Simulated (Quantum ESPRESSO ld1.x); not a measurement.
Am94+, configuration 1s1.

Calculated with ld1.x of Quantum ESPRESSO 7.5: non-relativistic Kohn-Sham, LDA (Slater exchange, Perdew-Zunger correlation), spin-polarised, spherical densities, point nucleus, Latter tail correction; open shells are filled with parallel spins first; relativity is left out, which matters for an element this heavy.

Energy parts (eV):
electron-nucleus: -245582.76
Hartree: 807.84
exchange-correlation: -695.18

Orbitals (lengths in bohr, moments of r in powers of bohr; r(max) is where P^2 peaks; r(90%) holds 90 % of the orbital's charge):
orbital  occ.  eigenvalue (eV)      <r^4>   r(max)  r(90%)      <r>
1s up       1          -122791  2.762e-07  0.01053  0.0280  0.01579
1s down     0          -122791  2.762e-07  0.01053  0.0280  0.01579

The highest occupied level is 1s up at -122791 eV. The density falls to 0.001 e/bohr^3 at r = 0.10 bohr.

Time and hardware: the run behind this needed 0.51 s (wall time) on one thread (processor not recorded).
